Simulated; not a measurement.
No54+, 48 electrons, occupied as [Kr] 4d10 4f2.

All-electron calculation, non-relativistic Kohn-Sham, LB94 model potential, spin-polarised, spherical densities, point nucleus; open shells are filled with parallel spins first (spin-orbit coupling, left out, can overturn this in heavy ions); relativity is left out, which matters for an element this heavy. Program: a radial shooting solver on a logarithmic mesh with Libxc functionals.

Energy parts (eV):
| part | energy |
|---|---|
| kinetic | 837057.70 |
| electron-nucleus | -1844089.85 |
| Hartree | 181475.75 |
(The LB94 potential has no energy functional, so no total or exchange-correlation energy is given.)

Orbitals (lengths in bohr, moments of r in powers of bohr; <r^-3> diverges for s and p1/2; r(max) is where P^2 peaks):
orbital  occ.  eigenvalue (eV)  <1/r>       <r^4>  <r^-3>    r(max)
1s down     1        -127431.0  101.5   2.154e-07       -  0.009840
1s up       1        -127431.0  101.5   2.154e-07       -  0.009840
2s down     1        -24812.11  24.18  0.00003308       -   0.05306
2s up       1        -24811.87  24.18  0.00003308       -   0.05306
2p down     3        -24178.26  24.24  0.00002036   38990   0.04100
2p up       3        -24178.09  24.24  0.00002036   38990   0.04100
3s up       1        -8411.631  9.719   0.0009790       -    0.1418
3s down     1        -8410.042  9.724   0.0009774       -    0.1418
3p up       3        -8101.425  9.688   0.0008366    9224    0.1326
3p down     3        -8100.199  9.692   0.0008351    9232    0.1326
3d up       5        -7523.192  9.625   0.0005185    1690    0.1028
3d down     5        -7522.710  9.627   0.0005176    1691    0.1028
4s up       1        -3879.136  4.801     0.01391       -    0.2945
4s down     1        -3874.183  4.796     0.01394       -    0.2946
4p up       3        -3731.655  4.755     0.01348    2932    0.2891
4p down     3        -3726.565  4.750     0.01351    2925    0.2892
4d up       5        -3463.393  4.666     0.01206   521.1    0.2725
4d down     5        -3458.034  4.662     0.01209   520.2    0.2726
4f up       2        -3120.800  4.521    0.008322   151.3    0.2183
4f down     0        -3115.688  4.522    0.008334   151.5    0.2180

The highest occupied level is 4f up at -3120.8 eV. The electron density at the nucleus is 7.685e+05 e/bohr^3. For comparison, the ionisation energy in NIST's Atomic Spectra Database is 3050 eV (theoretical). In exact Kohn-Sham theory the highest level is minus the ionisation energy, but local and semilocal functionals leave it too shallow, through self-interaction and a potential that decays too fast; potentials with the right tail come closer.

Run time: the calculation behind this took 0.15 s of wall time on one thread (processor not recorded).
